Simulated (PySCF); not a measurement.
Ranking problems on computed properties.

All species are isolated and taken at one optimised geometry, non-relativistic unless stated. Electronic properties by PySCF.

Dipoles, sizes and rotational constants follow the conformer. The torsions of the flexible species, by atom-mapped SMILES:
- `[CH2:1]=[C:2]([Cl:3])[O:4][CH2:5][O:6][CH:7]=[O:8]`: C1–C2–O4–C5 -171°, C2–O4–C5–O6 178°, O4–C5–O6–C7 -85°, C5–O6–C7–O8 -4°
- `[CH3:1][CH:2]([CH3:3])[C@H:4]([CH3:5])[CH2:6][SiH:7]([F:8])[F:9]`: C1–C2–C4–C5 -73°, C2–C4–C6–Si7 -170°, C4–C6–Si7–F8 45°
- `[CH3:1][NH:2][c:3]1[cH:4][cH:5][cH:6][n+:7]([O-:8])[cH:9]1`: C1–N2–C3–C4 179°
- `[CH3:1][C:2]1=[CH:3][C@H:4]1[C:5]([F:6])([F:7])[F:8]`: C3–C4–C5–F6 148°
- `[CH3:1][C:2](=[O:3])[O:4][C@@H:5]1[CH2:6][O:7][C@@H:8]1[F:9]`: C1–C2–O4–C5 -177°, C2–O4–C5–C6 170°
- `[CH3:1][c:2]1[cH:3][cH:4][c:5]([CH2:6][SiH3:7])[cH:8][cH:9]1`: C4–C5–C6–Si7 -89°
- `[CH2:1]=[CH:2][Si:3]([CH:4]=[CH2:5])([CH:6]=[CH2:7])[CH:8]=[CH2:9]`: C1–C2–Si3–C4 133°, C2–Si3–C4–C5 -144°, C2–Si3–C6–C7 -130°, C2–Si3–C8–C9 -128°
- `[CH3:1]/[CH:2]=[N:3]\[NH:4][CH3:5]`: C2–N3–N4–C5 162°
- `[CH3:1][C:2]([CH3:3])([CH3:4])/[C:5]([C:6]#[N:7])=[C:8](/[F:9])[C:10]#[N:11]`: C1–C2–C5–C6 -59°
- `[CH2:1]=[P:2]([CH3:3])([CH3:4])[P:5]([CH3:6])[CH2:7][PH2:8]`: C1–P2–P5–C6 -29°, P2–P5–C7–P8 172°, H–P8–C7–P5 72°, H–P8–C7–P5 164°
- `[CH3:1][O:2][C:3](=[O:4])[c:5]1[p:6][cH:7][p:8][c:9]([CH3:10])[p:11]1`: C1–O2–C3–O4 -1°, O2–C3–C5–P6 -1°
- `[CH:1]#[C:2][SiH:3]([CH2:4][CH:5]=[CH2:6])[CH2:7][CH:8]=[CH2:9]`: C2–Si3–C4–C5 64°, Si3–C4–C5–C6 108°, C2–Si3–C7–C8 62°, Si3–C7–C8–C9 107°

(1) Rank by HOMO–LUMO gap, lowest first (PBE0/pcSseg-1 at GFN2-xTB geometries).
A. `Cc1ccc(C[SiH3])cc1`
B. `C=C(Cl)OCOC=O`
C. `CC(=O)O[C@@H]1CO[C@@H]1F`
D. `CC(C)[C@H](C)C[SiH](F)F`
E. `C=C[Si](C=C)(C=C)C=C`
F. `FC1=C(F)C(F)=C(F)C(F)=C1F`
G. `CC1=C[C@H]1C(F)(F)F`
H. `CNc1ccc[n+]([O-])c1`

(2) Rank by HOMO energy, highest first (PBE0/pcSseg-1 at GFN2-xTB geometries).
A. `Cc1ccc(C[SiH3])cc1`
B. `C1=C([C@@H]1C(F)(F)F)C`
C. `C/C=N\NC`
D. `CC(C)[C@H](C)C[SiH](F)F`
E. `C=C(Cl)OCOC=O`
F. `C=C[Si](C=C)(C=C)C=C`
G. `C=P(C)(C)P(C)CP`
H. `C(C)(/C(=C(/F)C#N)C#N)(C)C`

(3) Give the two extremes of that set in hartree.

(4) Rank by dipole moment, highest first (PBE0/pcSseg-1 at GFN2-xTB geometries).
A. `Fc1c(F)c(F)c(F)c(F)c1F`
B. `C=C[Si](C=C)(C=C)C=C`
C. `CC(C)[C@H](C)C[SiH](F)F`
D. `CNc1ccc[n+]([O-])c1`
E. `COC(=O)C1=PC=PC(C)=P1`
F. `C(OC=O)OC(=C)Cl`

(5) Rank by smallest rotational constant, lowest first (GFN2-xTB).
A. `COC(=O)c1pcpc(C)p1`
B. `CC1=C[C@H]1C(F)(F)F`
C. `CP(=C)(C)P(C)CP`
D. `C#C[SiH](CC=C)CC=C`
E. `CNc1ccc[n+]([O-])c1`
F. `C/C=N\NC`
G. `O=COCOC(Cl)=C`
H. `C=C1C(Cl)=C1C#N`

Answers

(1) H (5.06 eV), A (6.42 eV), B (6.73 eV), F (6.94 eV), E (7.07 eV), G (7.63 eV), C (8.37 eV), D (9.23 eV).

(2) G (-5.21 eV), C (-6.03 eV), A (-6.55 eV), E (-7.00 eV), F (-7.67 eV), B (-7.78 eV), H (-8.41 eV), D (-8.58 eV).

(3) `CC(C)[C@H](C)C[SiH](F)F`: -0.315 Eh; `C=P(C)(C)P(C)CP`: -0.192 Eh.

(4) D (5.67 D), C (2.81 D), F (1.60 D), E (1.27 D), B (0.28 D), A (0.00 D).

(5) A (0.374 GHz), C (0.582 GHz), D (0.672 GHz), G (0.815 GHz), E (0.924 GHz), H (1.020 GHz), B (1.335 GHz), F (2.476 GHz).

Cost: 14 timed runs behind this (PBE0/pcSseg-1 NMR shielding; inputs of 9 to 23 atoms) took 19 to 84 s of wall time each (median 42 s), on one thread of various Arm Neoverse processors (where recorded). Some hosts were shared with other jobs.
